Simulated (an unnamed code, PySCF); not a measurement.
Gas-phase reaction R1 → P1, each structure at its B3LYP-D3(BJ)/def2-TZVP stationary point, reached from a drawn start; harmonic modes at that level show minima.
R1, ClGeH7OSi (SMILES Cl.[SiH3][O][GeH3]) (charge 0, multiplicity 1):
```
atom    x (Å)    y (Å)    z (Å)
----  -------  -------  -------
Si     1.6298  -0.1696  -0.2207
O      0.0388   0.0667   0.1571
Ge    -1.4837  -0.2647  -0.7561
H      1.9849   0.5943  -1.4406
H      2.4284   0.3012   0.9283
H      1.8883  -1.6077  -0.4710
H     -1.5266  -1.7744  -1.0356
H     -2.6008   0.1990   0.1792
H     -1.4186   0.5479  -2.0580
Cl    -0.6369   1.3130   2.9336
H     -0.3036   0.7944   1.7836
```
P1, ClGeH7OSi (SMILES O[SiH3].[Cl][GeH3]) (charge 0, multiplicity 1):
```xyz
11

Cl    -0.63225    -2.34566     0.41635
Ge    -2.08899    -0.79724    -0.13283
H     -3.31381    -1.56177    -0.64772
H     -1.43155     0.04784    -1.22443
H     -2.38635    -0.00873     1.14253
Si     1.84887     1.02495    -0.15701
O      0.85221     0.48167     1.04190
H      1.86760     2.49672    -0.03598
H      1.34053     0.64439    -1.49919
H      3.22511     0.48936    -0.01744
H      0.71863    -0.47154     1.11383
```

P less R. No zero-point or thermal terms; no spin–orbit coupling. One arrangement of each flexible species, with no search for the lowest. No counterpoise correction.

Cores are frozen in the correlated methods. In cc and def2 sets filled d and f shells under p-block atoms count as core. CBS(a, b) extrapolates the correlation energy as X⁻³ and adds the Hartree–Fock energy of set b.

Run with the unnamed code (Gaussian orbitals); PySCF for the D3/D4 terms. All values are computed, each at the level named.

PBE/def2-TZVPPD gives -33.9 kJ/mol for the reaction energy.

Predict the shift from PBE, with its sign, for: PBE-D3(BJ)/def2-TZVPPD, r2SCAN/def2-TZVPPD, PBE0/def2-TZVPPD, wB97M-V/def2-TZVPPD, B2PLYP/def2-TZVPPD, MP2/CBS(def2-TZVPPD, def2-QZVPPD), MP2/CBS(def2-TZVPPD, def2-QZVPPD) + ΔCCSD(T)/def2-TZVPPD.

PBE-D3(BJ)/def2-TZVPPD 0.4; r2SCAN/def2-TZVPPD 2.2; PBE0/def2-TZVPPD -1.4; wB97M-V/def2-TZVPPD 1.0; B2PLYP/def2-TZVPPD 7.4; MP2/CBS(def2-TZVPPD, def2-QZVPPD) 7.6; MP2/CBS(def2-TZVPPD, def2-QZVPPD) + ΔCCSD(T)/def2-TZVPPD 6.3 kJ/mol. 6 of 7 lie above PBE; the widest gap is to MP2/CBS(def2-TZVPPD, def2-QZVPPD).

The unnamed code is a program for electronic structure.
